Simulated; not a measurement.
Gas-phase electronic energies from the program, PBE0-D4/def2-TZVP geometries. CCSD(T)/CBS is the MP2 limit (def2-TZVPP, def2-QZVPP) plus CCSD(T) − MP2 in def2-TZVPP, frozen cores. This one scheme is used for every species. DFT in def2-TZVPP. B3LYP here is the variant with VWN-RPA as its local correlation; programs differ in this. One conformer a species, not always the lowest.

`FBC[SiH3]` + `BO` → `BOBF` + `C[SiH3]`  (ligand exchange at a B–C bond)

| level | ΔE (kJ/mol) |
| --- | --- |
| B3LYP-D4 | -102.8 |
| BHLYP-D4 | -109.5 |
| PBE | -91.4 |
| RPA@PBE/def2-TZVPP | -98.4 |
| MP2/def2-SVP | -109.0 |
| HF/def2-TZVPP | -122.4 |
| CCSD(T)/def2-TZVPP | -101.1 |
| SCS-MP2/def2-QZVPP | -104.6 |

**Question.** What does CCSD(T)/CBS give? (Best estimate.)

**Answer.** The program gave: -100.9 kJ/mol. The listed levels differ from it by -1.9, -8.6, 9.5, 2.5, -8.1, -21.5, -0.2, -3.7 kJ/mol.

Largest T1 diagnostic among the species: 0.014.

At CCSD(T), def2-SVP lies −6.9 kJ/mol from the extrapolated value and def2-TZVPP −0.2 kJ/mol. From PBE to PBE0 (25 % exact exchange), in def2-TZVPP and without D4, ΔE moves by −5.1 kJ/mol. Leaving LDA and LC-ωPBE aside and taking each functional with its dispersion term where it has one, the values, not all of them listed here, spread over 20.3 kJ/mol, from BHLYP-D4 to revPBE-D4.

CCSD(T)/CBS has its own doubt, a few kJ/mol and more with outer-core shells, so smaller differences from it don't rank the levels.

Wall-clock times of runs on species here (5 to 10 atoms): CCSD(T)/def2-SVP single point (4 runs), 0.3 to 4.1 s each on 2 to 4 threads; PBE0-D4/def2-TZVPP single point (4 runs), 0.65 to 3.6 s each on 2 to 4 threads; PBE0-D4/def2-TZVP relaxation (4 runs), 2.9 to 38 s each on 2 to 4 threads; CCSD(T)/def2-QZVPP single point, 37 s on 2 threads. They ran on Arm Neoverse V1 or Arm Neoverse V2 (where recorded). Some hosts were shared, and the program was a development build.
